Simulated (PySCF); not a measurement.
Ionisation energy of Bk⁷⁰⁺ by level of theory

Bk⁷⁰⁺ [Ar] 3d9 (2D) → Bk⁷¹⁺ [Ar] 3d8 (3F), as a difference of total energies. Calculation: PySCF 2.14, in an uncontracted even-tempered set (17 s from 22 bohr⁻², ratio 2.5; 13 p from 29 bohr⁻², ratio 2.5; 7 d from 29 bohr⁻², ratio 2.5; 4 f from 120 bohr⁻², ratio 2.7; 3 g from 170 bohr⁻², ratio 2.7); the spin-free X2C one-electron Hamiltonian (Gaussian nucleus). Correlated levels: outer shells: [Ne] frozen; virtual orbitals above 40 to 60 times the deepest correlated orbital energy dropped. The calculations carry no spin-orbit coupling.

```
                method  ionisation energy (eV)
                   UHF                  8773.0
                   LDA                  8771.3
                   PBE                  8770.0
                  PBE0                  8771.4
                r2SCAN                  8769.8
               r2SCANh                  8770.4
                 B3LYP                  8771.3
    MP2 (outer shells)                  8774.8
SCS-MP2 (outer shells)                  8774.6
```

Spin-orbit coupling is strong in these open shells (close to jj coupling). The scalar numbers leave it out and a first-order estimate fails, so it can dominate the gap to the real levels.

Breit and QED terms and the two-electron picture change are absent.

For comparison: 8670 ± 60 eV (theoretical estimate listed by NIST; NIST Atomic Spectra Database, ionization energies).
